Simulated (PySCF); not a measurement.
Ligand exchange on a metal centre used in film growth or etching (Ta F-CH3). Isolated molecules, 0 K electronic values unless said otherwise.

The numbers are results of TPSSh-D3(BJ)/def2-TZVP // PBE-D3(BJ)/def2-SVP run with PySCF, not measurements. All candidates: neutral, multiplicity 1. 

```yaml
HOMO–LUMO gap: 4.33 eV
HOMO: -6.79 eV
LUMO: -2.46 eV
```

Q: Identify which member has these values.
A. [Ta(F)4(CH3)]
B. [Ta(F)5]
C. [Ta(CH3)5]
D. [Ta(F)(CH3)4]

A: D, [Ta(F)(CH3)4]. The others give [Ta(F)5]: 7.94 eV, -11.12 eV, -3.18 eV; [Ta(F)4(CH3)]: 5.97 eV, -8.95 eV, -2.98 eV; [Ta(CH3)5]: 4.50 eV, -6.50 eV, -2.00 eV
